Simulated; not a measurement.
Reactions of C2H7GaO (`[CH3][Ga]([CH3])[OH]`).

Program: an electronic-structure code. Geometries: PBE0-D4/def2-TZVP. ΔE: electronic, gas phase. CCSD(T)/CBS is the MP2 limit (def2-TZVPP, def2-QZVPP) plus CCSD(T) − MP2 in def2-TZVPP, frozen cores. This one scheme is used for every species. No spin–orbit coupling; open shells (•) take unrestricted orbitals. For Ga outer-core shells are correlated without core-valence functions, which leaves a few kJ/mol of doubt a bond. Scalar relativity is left out up to krypton. One conformer a species, not always the lowest.

Problem. Order these by ΔE at CCSD(T)/CBS, lowest first. (Estimate.)
A. `[CH3][Ga]([CH3])[OH]` → `C[O][GaH][CH3]`
B. `[CH3][Ga]([CH3])[OH]` + H₂ → `[CH3][GaH][CH3]` + H₂O
C. `[CH3][Ga]([CH3])[OH]` + `[CH3][Ga]([CH3])[O][SiH3]` → `[CH3][Ga]([CH3])[O][Ga]([CH3])[CH3]` + `O[SiH3]`
D. `[CH3][Ga]([CH3])[OH]` + H₂O → `[CH3][Ga]([OH])[OH]` + CH₄
E. `[CH3][Ga]([CH3])[OH]` + `O[SiH3]` → `[CH3][Ga]([CH3])[O][SiH3]` + H₂O
F. `[CH3][Ga]([CH3])[OH]` + `F[C](F)F`• → `[CH3][Ga]([CH3])[O]`• + `FC(F)F`
G. `[CH3][Ga]([CH3])[OH]` → `[CH3]`• + `[CH3][Ga][OH]`•

Solution. D (-0.78 eV), E (-0.24 eV), C (+0.18 eV), F (+0.40 eV), B (+0.61 eV), A (+1.05 eV), G (+3.64 eV).

Largest T1 diagnostic: 0.016, for `[CH3][Ga]([CH3])[O]`•.

Wall-clock times of runs on species here: PBE0-D4/def2-TZVP vibrational analysis (13 runs), 0.15 s to 3.8 min each. They ran on 2 to 4 threads of various AMD EPYC, Arm Neoverse and Intel Xeon processors (where recorded), plus one NVIDIA H100 GPU for one of the runs. Some shared hosts and GPUs; development build.
